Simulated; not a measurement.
A set of 12 reactions (ligand exchange), with CCSD(T)/CBS values in kJ/mol:

```
                                                                               reaction      ΔE
  `[AlH2][O]C[SiH2][SiH3]` + `O[SiH](Cl)Cl` → `[SiH3]O[SiH](Cl)Cl` + `[AlH2][O]C[SiH3]`  -102.6
`[SiH3][O][Cd][Cl]` + `C[O][Al]([OH])[OH]` → `C[O][Al]([OH])[O][SiH3]` + `[OH][Cd][Cl]`    -2.9
                                             `[Cl][GaH2]` + `C=N` → `C=[N][GaH2]` + HCl    99.6
                                                 `CCOB(Cl)Cl` + H–F → `CCOB(F)Cl` + HCl   -53.5
                                           `CSB[TeH]` + `O[SiH3]` → `CSBO[SiH3]` + H₂Te   -53.0
                `[OH][Nb]([F])([F])([F])[F]` + HCl → `[F][Nb]([F])([F])([F])[Cl]` + H₂O    -8.5
                                 `BO[SiH2]F` + `[AlH2][SH]` → `F[SiH2][S][AlH2]` + `BO`    30.8
                    `[SiH3][SnH2][Cl]` + `OC(F)(F)F` → `FC(F)(F)O[SiH3]` + `[Cl][SnH3]`   -50.4
                      `O[SiH2][BH][ZnH]` + `[OH][GeH3]` → `[ZnH][O][GeH3]` + `B[SiH2]O`   -70.3
                                          `CC[O][SnH3]` + `OBO` → `OB[O][SnH3]` + `CCO`   -13.8
                   `C[SiH2][NH][AlH2]` + `N=C[SeH]` → `[AlH2]/[N]=C\[SeH]` + `C[SiH2]N`    13.3
                         `C[N](C)[In]([NH2])[Cl]` + HCl → `C[N](C)[In]([Cl])[Cl]` + NH₃  -106.5
```

Isolated molecules relaxed with PBE0-D4/def2-TZVP; ΔE leaves out vibrations. CCSD(T)/CBS is the MP2 limit (def2-TZVPP, def2-QZVPP) plus CCSD(T) − MP2 in def2-TZVPP, frozen cores. This one scheme is used for every species. Functionals use def2-TZVPP. B3LYP here is the variant with VWN-RPA as its local correlation; programs differ in this. def2 core potentials past Kr. For Cd, Ga, Ge, In, Nb, Se, Sn, Te outer-core shells are correlated without core-valence functions, which leaves a few kJ/mol of doubt a bond. Scalar relativity is left out up to krypton. One conformer a species, not always the lowest.

Question: Give the mean, mean absolute and largest difference (level minus CCSD(T)/CBS, kJ/mol) for: PBE-D4, PBE0-D4, B3LYP-D4, B2PLYP, PBE, PBE0, HF/def2-TZVPP, MP2/def2-TZVPP, SCS-MP2/def2-TZVPP, CCSD/def2-TZVPP, HF/def2-QZVPP, HF/CBS(def2), MP2/CBS(def2), CCSD/CBS(def2). (An estimate is asked.)

Answer: the program gave:
| level | mean | mean absolute | largest |
| --- | --- | --- | --- |
| PBE-D4 | 2.8 | 9.0 | 28.7 |
| PBE0-D4 | 2.0 | 6.2 | 19.4 |
| B3LYP-D4 | -2.7 | 4.1 | -11.6 |
| B2PLYP | -2.7 | 4.1 | -8.5 |
| PBE | 2.9 | 8.6 | 29.8 |
| PBE0 | 2.1 | 6.4 | 20.4 |
| HF/def2-TZVPP | -7.1 | 16.8 | -27.9 |
| MP2/def2-TZVPP | -1.0 | 3.2 | -7.0 |
| SCS-MP2/def2-TZVPP | -2.2 | 4.5 | -12.6 |
| CCSD/def2-TZVPP | -0.8 | 4.3 | -9.2 |
| HF/def2-QZVPP | -8.2 | 17.4 | -30.7 |
| HF/CBS(def2) | -8.3 | 17.4 | -31.1 |
| MP2/CBS(def2) | -0.7 | 4.1 | 9.4 |
| CCSD/CBS(def2) | -0.6 | 2.4 | -4.1 |

The largest T1 diagnostic in the set is 0.020, for `[F][Nb]([F])([F])([F])[Cl]` (customary mark 0.02).

CCSD(T)/CBS is a level of theory with its own doubt, and the functionals carry their triple-zeta basis error, so these figures describe this set and don't rank the functionals.

Wall times of runs on species here (2 to 14 atoms): PBE-D4/def2-TZVPP single point (45 runs), 0.2 to 13 s each on 2 to 4 threads, plus one NVIDIA H100 GPU for 3 of the runs; PBE0-D4/def2-TZVPP single point (45 runs), 0.15 to 39 s each on 2 to 4 threads, plus one NVIDIA H100 GPU for 3 of the runs; MP2/def2-QZVPP single point (31 runs), 3.4 to 66 s each on 2 to 4 threads, plus one NVIDIA H100 GPU for 4 of the runs; CCSD(T)/def2-QZVPP single point (12 runs), 0.75 s to 1.9 min each on 2 to 4 threads, plus one NVIDIA H100 GPU for 2 of the runs; CCSD(T)/def2-TZVPP single point (43 runs), 0.25 s to 17 min each on 2 to 4 threads, plus one NVIDIA H100 GPU for 5 of the runs; PBE0-D4/def2-TZVP vibrational analysis (37 runs), 0.8 s to 3.6 min each on 2 to 4 threads, plus one NVIDIA H100 GPU for 2 of the runs. They ran on various AMD EPYC, Arm Neoverse and Intel Xeon processors (where recorded). Some hosts and some GPUs were shared, so the times are rough. The program was a development build.
